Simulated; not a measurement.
Gas-phase electronic energies from the program, PBE0-D4/def2-TZVP geometries. CCSD(T)/CBS is the MP2 limit (def2-TZVPP, def2-QZVPP) plus CCSD(T) − MP2 in def2-TZVPP, frozen cores. This one scheme is used for every species. Each species was taken in one conformer, which may not be the lowest.

`C=C([SiH3])[SiH2]O` + NH₃ → `C=C(N)[SiH3]` + silanol  (substitution at a C–Si bond)

| species | SCS-MP2/def2-TZVPP energy (Eh) |
| --- | --- |
| `C=C([SiH3])[SiH2]O` | -734.06255 |
| NH₃ | -56.45777 |
| `C=C(N)[SiH3]` | -423.90456 |
| `O[SiH3]` | -366.59311 |

Question: Work out ΔE.

Answer: ΔE = (-423.90456) + (-366.59311) − (-734.06255) − (-56.45777) = 0.02265 Eh = +14.2 kcal/mol. CCSD(T)/CBS gives +15.0 kcal/mol.

Largest T1 diagnostic among the species: 0.012.

In def2-TZVPP, CCSD(T) changes the Hartree–Fock value by +2.6 kcal/mol (the triples alone add +0.2 kcal/mol) and MP2 changes it by +3.0 kcal/mol. From PBE to PBE0 (25 % exact exchange), in def2-TZVPP and without D4, ΔE moves by +0.9 kcal/mol.

Wall times of runs on species here: CCSD(T)/def2-TZVPP single point (4 runs), 1.6 s to 4.6 min each. They ran on 2 to 4 threads of various AMD EPYC and Arm Neoverse processors (where recorded). Some shared hosts; development build.
